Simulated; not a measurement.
All-electron atom: Lr XCVIII in [He] 2s2 2p2. All-electron calculation, scalar-relativistic Kohn-Sham, r2SCAN, spin-polarised, spherical densities, finite nucleus; open shells are filled with parallel spins first (spin-orbit coupling, left out, can overturn this in heavy ions); meta-GGA in the generalised Kohn-Sham scheme; Fermi nuclear charge, rms radius 5.95 fm (estimated from 0.836 A^(1/3) + 0.57 fm). Program: a radial shooting solver on a logarithmic mesh with Libxc functionals. Some entries of the table are withheld. Estimate them.

| orbital | occ. | eigenvalue (hartree) | <1/r> (bohr^-1) |
|---|---|---|---|
| 1s up | 1 | -6150.585 | 153.3 |
| 1s down | 1 | -6147.620 | 153.4 |
| 2s up | 1 | -1550.906 | 37.23 |
| 2s down | 1 | -1545.648 | 37.15 |
| 2p up | 2 | -1322.335 | 28.87 |
| 2p down | 0 | -1316.530 | 28.82 |
| 3s up | 0 | (1) | 14.84 |
| 3s down | 0 | (2) | 14.92 |
| 3p up | 0 | -575.0760 | 12.46 |
| 3p down | 0 | -570.7872 | 12.53 |

Answer. 
(1) 3s up eigenvalue (hartree): -641.6512
(2) 3s down eigenvalue (hartree): -637.8792

Cost: the run behind this took 0.07 s on one thread (processor not recorded).
